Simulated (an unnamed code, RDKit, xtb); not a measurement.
System: C3H6O2 (charge 0, singlet). SMILES: C(C)OC=O

Atoms: C1, C2, O3, C4, O5, H6, H7, H8, H9, H10, H11. Bonds: C1-C2, C1-H6, C1-H7, C1-H8, C2-O3, C2-H9, C2-H10, O3-C4, C4-O5, C4-H11.

Optimised bond lengths (Å) and angles (degrees) at several levels: GFN-FF with xtb; MMFF94 with RDKit; GFN1-xTB with xtb; GFN2-xTB with xtb; B3LYP-D3(BJ)/def2-TZVP with the unnamed code. All are for the conformer with a planar heavy-atom skeleton (Z ester, ethyl group anti). At GFN2-xTB this structure has one very small imaginary frequency (8i cm⁻¹), so it is not a confirmed minimum at that level.

| coordinate | GFN-FF | MMFF94 | GFN1-xTB | GFN2-xTB | B3LYP-D3(BJ)/def2-TZVP |
|---|---|---|---|---|---|
| C1-C2 | 1.513 | 1.516 | 1.517 | ? | 1.510 |
| C1-H6 | 1.090 | 1.095 | 1.090 | ? | 1.091 |
| C2-O3 | 1.406 | 1.433 | 1.440 | ? | 1.450 |
| O3-C4 | 1.347 | 1.356 | 1.324 | ? | 1.336 |
| C4-O5 | 1.203 | 1.220 | 1.198 | ? | 1.200 |
| C4-H11 | 1.080 | 1.101 | 1.106 | ? | 1.099 |
| C2-C1-H6 | 110.5 | 110.6 | 110.1 | ? | 111.0 |
| C2-C1-H7 | 112.2 | 110.9 | 109.6 | ? | 109.6 |
| H6-C1-H7 | 108.2 | 108.8 | 109.1 | ? | 108.4 |
| H6-C1-H8 | 107.1 | 106.9 | 108.7 | ? | 108.5 |
| C1-C2-O3 | 112.1 | 108.2 | 107.9 | ? | 107.6 |

Problem. Fill in the missing entries.

Solution. 
- C1-C2, GFN2-xTB: 1.516
- C1-H6, GFN2-xTB: 1.086
- C2-O3, GFN2-xTB: 1.435
- O3-C4, GFN2-xTB: 1.318
- C4-O5, GFN2-xTB: 1.196
- C4-H11, GFN2-xTB: 1.104
- C2-C1-H6, GFN2-xTB: 110.2
- C2-C1-H7, GFN2-xTB: 109.6
- H6-C1-H7, GFN2-xTB: 109.1
- H6-C1-H8, GFN2-xTB: 108.6
- C1-C2-O3, GFN2-xTB: 108.5
